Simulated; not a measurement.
The numbers below are computed, except where a source is named.
Species: the seaborgium ion Sg2+. Configuration: [Rn] 5f14 6d3 7s1. Level of theory: scalar-relativistic Kohn-Sham, PBE, spin-polarised, spherical densities, point nucleus; open shells are filled with parallel spins first (spin-orbit coupling, left out, can overturn this in heavy ions) (a radial shooting solver on a logarithmic mesh with Libxc functionals).

Normalised radial functions P(r) = r R(r), r in bohr:

```
   r/bohr * 5f down, o 6d up (the largest magnitude, 1.14, reaches the edge; | marks zero, & curves that meet)
 0.001639                             &
 0.002239                             &
 0.003059                             &
 0.004179                             &
 0.005663                             &
 0.007737                             &
  0.01057                             &
  0.01444                             &
  0.01973                             *o
  0.02673                             *o
  0.03652                             |*o
   0.0499                             | *o
  0.06817                             |   &
  0.09239                             |  o   *
   0.1262                             o           *
   0.1724                         o   |              *
   0.2356                        o    |            *
   0.3218                            o| *
   0.4361              *              |      o
   0.5958   *                         |       o
    0.814  *                         o|
    1.112          *      o           |
    1.519           o       *         |
    2.059            o            *   |
    2.813                 o          *|
    3.843                        o    *
     5.25                            o*
    7.172                             &
```

5f down: eigenvalue -47.448 eV, 1 radial node at r = 0.332 bohr, <r> = 0.857 bohr, 90 % of the charge inside 1.32 bohr. 6d up: eigenvalue -21.127 eV, 3 radial nodes at r = 0.128, 0.330, 0.801 bohr, <r> = 2.05 bohr, 90 % of the charge inside 3.08 bohr.

Time and hardware: the calculation behind this took 0.54 s of wall time on one thread (processor not recorded).
